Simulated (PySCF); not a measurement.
A survey of ¹⁷O NMR shifts

[PySCF: geometry: GFN2-xTB; σ from GIAO-PBE0/pcSseg-1; rapidly exchanging positions averaged; in vacuum; single conformer; relativity neglected]

Shieldings were converted by a linear fit to measured shifts: ¹⁷O: δ = 266.70 − 0.911σ (rms 10.7 ppm, 155 shifts, 12.2 ppm with the 3 outliers that the fit left out vs liquid water, solution or neat liquid). Occasional misses reach two or three times the rms, and more in compound classes unlike the fitted ones.

(1) Give the ¹⁷O shifts of `C=C(F)[Si]1(C(=O)O)[SiH2]O[SiH2]1`, `CC1=C[P@H](=O)CC1`, `C=C[P@@]1(=O)C[C@@H]1C`, `C=NC(=C)O[SiH2]C(C)=O`.

(2) Order these by ¹⁷O shift, lowest first.
A. CO[Si@H](C([SiH3])[SiH3])C(F)(F)F
B. C#CC[P@H](=O)CC
C. C=C=C=CC(=O)N(C)C
D. C[C@@H]1C=CO[C@H]1C
E. C=CC(C=C)OC

Answers

(1) 
| compound | environment | δ (ppm) |
| --- | --- | --- |
| [CH2:1]=[C:2]([F:3])[Si:4]1([C:5](=[O:6])[OH:7])[SiH2:8][O:9][SiH2:10]1 | O6: carbonyl oxygen | 424.5 |
| [CH2:1]=[C:2]([F:3])[Si:4]1([C:5](=[O:6])[OH:7])[SiH2:8][O:9][SiH2:10]1 | O7: acid hydroxyl oxygen | 182.5 |
| [CH2:1]=[C:2]([F:3])[Si:4]1([C:5](=[O:6])[OH:7])[SiH2:8][O:9][SiH2:10]1 | O9: oxygen bonded to 2 Si, in a 4-membered ring | 17.6 |
| CC1=C[P@H](=O)CC1 | P=O oxygen | 52.8 |
| C=C[P@@]1(=O)C[C@@H]1C | P=O oxygen | -34.3 |
| [CH2:1]=[N:2][C:3](=[CH2:4])[O:5][SiH2:6][C:7]([CH3:8])=[O:9] | O9: carbonyl oxygen | 715.1 |
| [CH2:1]=[N:2][C:3](=[CH2:4])[O:5][SiH2:6][C:7]([CH3:8])=[O:9] | O5: oxygen bonded to C, Si | 65.9 |

(2) A (-31.1 ppm, oxygen bonded to C, Si), E (2.8 ppm, ether oxygen), B (48.0 ppm, P=O oxygen), D (103.8 ppm, ether oxygen), C (339.4 ppm, amide-type carbonyl oxygen).

In solution the two oxygens of a carboxylic acid give one averaged line by proton exchange, and hydrogen bonding shields acid and N–H amide carbonyl oxygens by tens of ppm; neither is in these numbers.

Time and hardware: 9 timed runs behind this (PBE0/pcSseg-1 NMR shielding; inputs of 16 to 21 atoms) took 17 s to 2.3 min of wall time each (median 50 s), on one thread of various AMD EPYC, Arm Neoverse and Intel Xeon processors (where recorded). Some hosts were shared with other jobs, which can slow a run.
